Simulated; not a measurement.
Ac35+, configuration [Kr] 4d10 4f8.

Calculated with a radial shooting solver on a logarithmic mesh with Libxc functionals: scalar-relativistic Kohn-Sham, PBEsol, spin-polarised, spherical densities, finite nucleus; open shells are filled with parallel spins first (spin-orbit coupling, left out, can overturn this in heavy ions); Fermi nuclear charge, rms radius 5.6697 fm.

Energy parts (eV):
| part | energy |
|---|---|
| total | -681242.19 |
| kinetic | 792401.87 |
| electron-nucleus | -1647560.69 |
| Hartree | 184507.06 |
| exchange-correlation | -10590.42 |

Orbitals (lengths in bohr, moments of r in powers of bohr; <r^-3> diverges for s and p1/2):
\begin{tabular}{lrrrrrr}
orbital & occ. & eigenvalue (eV) & <r^4> & <r> & <r^-3> & <r^2> \\ \hline
1s up & 1 & -108207.7 & 2.336e-07 & 0.01434 & - & 0.0002874 \\
1s down & 1 & -108207.8 & 2.336e-07 & 0.01434 & - & 0.0002874 \\
2s up & 1 & -20992.07 & 0.00003248 & 0.06022 & - & 0.004311 \\
2s down & 1 & -20991.69 & 0.00003247 & 0.06021 & - & 0.004311 \\
2p up & 3 & -17841.17 & 0.00002862 & 0.05562 & 41310 & 0.003790 \\
2p down & 3 & -17840.84 & 0.00002861 & 0.05561 & 41310 & 0.003789 \\
3s up & 1 & -6153.357 & 0.001136 & 0.1550 & - & 0.02749 \\
3s down & 1 & -6145.064 & 0.001133 & 0.1548 & - & 0.02745 \\
3p up & 3 & -5269.002 & 0.001317 & 0.1583 & 9949 & 0.02906 \\
3p down & 3 & -5260.347 & 0.001312 & 0.1581 & 9975 & 0.02900 \\
3d up & 5 & -4463.357 & 0.001007 & 0.1437 & 1139 & 0.02409 \\
3d down & 5 & -4456.636 & 0.001001 & 0.1435 & 1142 & 0.02402 \\
4s up & 1 & -2372.694 & 0.02066 & 0.3279 & - & 0.1210 \\
4s down & 1 & -2360.883 & 0.02076 & 0.3283 & - & 0.1213 \\
4p up & 3 & -2070.510 & 0.02672 & 0.3475 & 2825 & 0.1367 \\
4p down & 3 & -2059.458 & 0.02688 & 0.3480 & 2809 & 0.1371 \\
4d up & 5 & -1759.095 & 0.03046 & 0.3534 & 304.9 & 0.1430 \\
4d down & 5 & -1748.132 & 0.03074 & 0.3542 & 302.7 & 0.1436 \\
4f up & 7 & -1438.677 & 0.02735 & 0.3362 & 71.80 & 0.1295 \\
4f down & 1 & -1426.061 & 0.02784 & 0.3373 & 71.45 & 0.1305 \\
\end{tabular}

The highest occupied level is 4f down at -1426.1 eV. Summed over all electrons, <r^2> = 4.035 bohr^2, which gives a Langevin (diamagnetic) susceptibility term of -3.2 x 10^-6 cm^3/mol. The electron density at the nucleus is 5.295e+06 e/bohr^3 (large components only). The density falls to 0.001 e/bohr^3 at r = 1.07 bohr.

Timing: the run behind this needed 0.18 s on one thread (processor not recorded).
